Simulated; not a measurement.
A set of 12 reactions (substitution), with CCSD(T)/CBS values in kJ/mol:

```json
{"reaction": "`B/C=C(\\C)O` + `SBCl` → `CSBCl` + `B/C=C/O`", "ΔE": "17.8"}
{"reaction": "`C=[CH][AlH][Cl]` + `N[SiH3]` → `C=CN[SiH3]` + `[AlH2][Cl]`", "ΔE": "52.4"}
{"reaction": "`CCC(CC)C(C)C` + `C[SiH](O)[SiH3]` → `CO[SiH](C)[SiH3]` + `CCC(C)C(C)C`", "ΔE": "51.6"}
{"reaction": "`CCCC#N` + `[SiH3][AsH2]` → `CC[AsH][SiH3]` + `CC#N`", "ΔE": "-6.5"}
{"reaction": "`CS[SiH2][SeH]` + `CO[SiH](N)F` → `CN[SiH](F)OC` + `S[SiH2][SeH]`", "ΔE": "31.3"}
{"reaction": "`B[SiH](O)C=O` + `[SH][GaH2]` → `O=C[S][GaH2]` + `B[SiH2]O`", "ΔE": "-1.3"}
{"reaction": "`F[SiH2]NC[SiH3]` + `C#CO` → `C#COC[SiH3]` + `N[SiH2]F`", "ΔE": "2.5"}
{"reaction": "`C=CCB(F)F` + `O[Si](O)(O)O` → `C=CO[Si](O)(O)O` + `CB(F)F`", "ΔE": "31.4"}
{"reaction": "`C/C=C(\\F)CF` + H₂S → `C/C=C(\\F)CS` + H–F", "ΔE": "-45.3"}
{"reaction": "`N=C=C[SiH2][GeH3]` + CH₃OH → `COC=C=N` + `[SiH3][GeH3]`", "ΔE": "121.6"}
{"reaction": "`BCBCl` + NH₃ → `NCBCl` + BH₃", "ΔE": "111.5"}
{"reaction": "`C=CC(=O)O` + `C=CCS` → `C=CCSC=C` + `O=CO`", "ΔE": "21.0"}
```

Calculated with an electronic-structure code (gas phase, PBE0-D4/def2-TZVP geometries, no zero-point term in ΔE). CCSD(T)/CBS is the MP2 limit (def2-TZVPP, def2-QZVPP) plus CCSD(T) − MP2 in def2-TZVPP, frozen cores. This one scheme is used for every species. Double bonds are as drawn, so ΔE can hold a change between cis and trans. DFT in def2-TZVPP. B3LYP here is the variant with VWN-RPA as its local correlation; programs differ in this. For As, Ga, Ge, Se outer-core shells are correlated without core-valence functions, which leaves a few kJ/mol of doubt a bond. Scalar relativity is left out up to krypton. Each species was taken in one conformer, which may not be the lowest.

**Question.** Give the mean, mean absolute and largest difference (level minus CCSD(T)/CBS, kJ/mol) for: PBE-D4, r2SCAN-D4, PBE0-D4, B3LYP-D4, PBE, r2SCAN, B3LYP, MP2/def2-TZVPP, SCS-MP2/def2-TZVPP, CCSD/def2-TZVPP, MP2/def2-QZVPP, SCS-MP2/def2-QZVPP, MP2/CBS(def2), CCSD/CBS(def2). (An estimate is asked.)

**Answer.** The calculation gave: 
| level | mean | mean absolute | largest |
| --- | --- | --- | --- |
| PBE-D4 | -3.9 | 5.8 | -13.8 |
| r2SCAN-D4 | -1.6 | 4.6 | 12.3 |
| PBE0-D4 | -1.9 | 3.9 | -11.0 |
| B3LYP-D4 | -3.9 | 6.0 | -13.0 |
| PBE | -3.5 | 6.2 | -13.2 |
| r2SCAN | -1.4 | 4.8 | 13.8 |
| B3LYP | -3.2 | 7.9 | 21.7 |
| MP2/def2-TZVPP | -0.6 | 3.5 | 8.7 |
| SCS-MP2/def2-TZVPP | -1.8 | 2.3 | -4.3 |
| CCSD/def2-TZVPP | 0.0 | 3.8 | 10.3 |
| MP2/def2-QZVPP | -0.2 | 4.6 | 11.9 |
| SCS-MP2/def2-QZVPP | -1.3 | 1.9 | -3.5 |
| MP2/CBS(def2) | 0.1 | 5.5 | 14.1 |
| CCSD/CBS(def2) | 0.7 | 1.7 | 4.1 |

The largest T1 diagnostic in the set is 0.016, for `O=C[S][GaH2]` (customary mark 0.02).

CCSD(T)/CBS is a level of theory with its own doubt, and the functionals carry their triple-zeta basis error, so these figures describe this set and don't rank the functionals.

Wall times of runs on species here (2 to 26 atoms): PBE0-D4/def2-TZVPP single point (48 runs), 0.15 to 12 s each on 2 to 6 threads, plus one NVIDIA H100 GPU for 7 of the runs; r2SCAN-D4/def2-TZVPP single point (48 runs), 0.45 to 8.5 s each on 2 to 6 threads, plus one NVIDIA H100 GPU for 7 of the runs; PBE0-D4/def2-TZVP relaxation (48 runs), 0.6 to 89 s each on 2 to 6 threads, plus one NVIDIA H100 GPU for 8 of the runs; PBE0-D4/def2-TZVP vibrational analysis (35 runs), 1.2 s to 4.8 min each on 2 to 4 threads, plus one NVIDIA H100 GPU for one of the runs. They ran on various AMD EPYC, Arm Neoverse and Intel Xeon processors (where recorded). Some hosts and some GPUs were shared, so the times are rough. The program was a development build.
